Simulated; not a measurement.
Species: neutral hydrogen. Configuration: 2p1 (not the ground configuration).

All-electron calculation, scalar-relativistic Kohn-Sham, exchange-only PBE, spin-polarised, spherical densities, finite nucleus; open shells are filled with parallel spins first; Gaussian nuclear charge, rms radius 0.8783 fm. Program: a radial shooting solver on a logarithmic mesh with Libxc functionals.

Energy parts (Ry):
| part | energy |
|---|---|
| total | -0.24472 |
| kinetic | 0.24472 |
| electron-nucleus | -0.49426 |
| Hartree | 0.17964 |
| exchange | -0.17482 |

Orbitals (lengths in bohr, moments of r in powers of bohr; r(90%) holds 90 % of the orbital's charge):
orbital  occ.  eigenvalue (Ry)  r(90%)  <r^4>
2p up       1         -0.11420    8.22   1952

The highest occupied level is 2p up at -1.554 eV. The electron density at the nucleus is 5.627e-15 e/bohr^3 (large components only). The density falls to 0.001 e/bohr^3 at r = 3.95 bohr. Spin moment in Bohr magnetons: 1. Summed over all electrons, <r^2> = 31.34 bohr^2, which gives a Langevin (diamagnetic) susceptibility term of -24.8 x 10^-6 cm^3/mol.

The run behind this took 0.04 s (wall time) on one thread (processor not recorded).
